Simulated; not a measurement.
Reaction (ligand exchange at the Si–O bond): `CCO[SiH2]C` + `OB(O)[TeH]` → `C[SiH2][Te]B(O)O` + `CCO`

Program: an electronic-structure code. Geometries: PBE0-D4/def2-TZVP. ΔE: electronic, gas phase. CCSD(T)/CBS adds triple-zeta CCSD(T) − MP2 to the extrapolated MP2 energy (def2 sets, frozen cores). Functionals use def2-TZVPP. Elements past krypton have def2 core potentials. For Te outer-core shells are correlated without core-valence functions, which leaves a few kJ/mol of doubt a bond. Each species was taken in one conformer, which may not be the lowest.

CCSD(T)/CBS gives +21.1 kJ/mol.

(1) Another level gave +19.2 kJ/mol. Which?
A. HF/def2-TZVPP
B. PBE/def2-TZVPP
C. MP2/def2-TZVPP
D. r2SCAN/def2-TZVPP

Largest T1 diagnostic among the species: 0.012.

## Answers

(1) C. MP2/def2-TZVPP 19.2, r2SCAN 25.2, HF/def2-TZVPP 40.3, PBE 15.2 kJ/mol.

In def2-TZVPP, CCSD(T) changes the Hartree–Fock value by −14.0 kJ/mol (the triples alone add −2.8 kJ/mol) and MP2 changes it by −21.1 kJ/mol. The D4 term adds −3.7 kJ/mol with B3LYP and −1.9 kJ/mol with PBE0; it sums over pairs of atoms, weighted by their polarisabilities, and B3LYP, whose exchange is more repulsive, gets the larger term.

B3LYP here is the variant with VWN-RPA as its local correlation; programs differ in this.

CCSD(T)/CBS has its own doubt, a few kJ/mol and more with outer-core shells, so smaller differences from it don't rank the levels.

Wall-clock times of runs on species here (7 to 15 atoms): PBE0-D4/def2-TZVPP single point (4 runs), 2.2 to 6.5 s each on 2 threads, plus one NVIDIA H100 GPU for 2 of the runs; PBE0-D4/def2-TZVP vibrational analysis (2 runs), 63 to 92 s each on 2 threads. The processor was AMD EPYC 7R13 (where recorded). Some hosts and some GPUs were shared with other jobs. The program was a development build.
